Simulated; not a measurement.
The numbers below are computed, except where a source is named.
The plutonium ion Pu31+, configuration [Kr] 4d10 4f14 5s2 5p1 (the NIST ground configuration). Level of theory: non-relativistic Kohn-Sham, LB94 model potential, spin-polarised, spherical densities, point nucleus; open shells are filled with parallel spins first (spin-orbit coupling, left out, can overturn this in heavy ions); relativity is left out, which matters for an element this heavy (a radial shooting solver on a logarithmic mesh with Libxc functionals).

Normalised radial functions P(r) = r R(r), r in bohr:

r,5s down,5s up,5p down
0.0006069,0.0515,0.0514,0.0009
0.0007903,0.0660,0.0657,0.0015
0.001029,0.0839,0.0836,0.0026
0.00134,0.1060,0.1057,0.0043
0.001731,0.1318,0.1313,0.0070
0.002254,0.1629,0.1623,0.0115
0.002935,0.1980,0.1973,0.0190
0.003821,0.2350,0.2342,0.0308
0.004936,0.2691,0.2682,0.0487
0.006428,0.2956,0.2946,0.0769
0.00837,0.3030,0.3020,0.1186
0.0109,0.2769,0.2759,0.1774
0.01419,0.2014,0.2007,0.2549
0.01833,0.0703,0.0700,0.3433
0.02387,-0.1199,-0.1195,0.4315
0.03108,-0.3289,-0.3278,0.4814
0.04047,-0.4746,-0.4730,0.4383
0.05228,-0.4477,-0.4462,0.2549
0.06808,-0.1677,-0.1671,-0.0885
0.08864,0.3014,0.3003,-0.4807
0.1154,0.6645,0.6622,-0.6725
0.1491,0.5440,0.5421,-0.4186
0.1942,-0.1520,-0.1516,0.2738
0.2528,-0.8769,-0.8739,0.8922
0.3292,-0.7889,-0.7860,0.7496
0.4252,0.2270,0.2268,-0.2152
0.5537,1.3310,1.3275,-1.2764
0.721,1.4760,1.4765,-1.4723
0.9388,0.8120,0.8165,-0.8608
1.213,0.2357,0.2378,-0.2707
1.579,0.0296,0.0300,-0.0379
2.056,0.0014,0.0014,-0.0020

5s down: eigenvalue -1032.0 eV, 4 radial nodes at r = 0.0204, 0.0753, 0.185, 0.406 bohr, <r> = 0.653 bohr, 90 % of the charge inside 0.907 bohr. 5s up: eigenvalue -1032.0 eV, 4 radial nodes at r = 0.0204, 0.0753, 0.185, 0.406 bohr, <r> = 0.654 bohr, 90 % of the charge inside 0.908 bohr. 5p down (empty): eigenvalue -973.51 eV, 3 radial nodes at r = 0.0641, 0.177, 0.406 bohr, <r> = 0.665 bohr, 90 % of the charge inside 0.927 bohr.

Timing: the calculation behind this took 0.4 s (wall time) on one thread (processor not recorded).
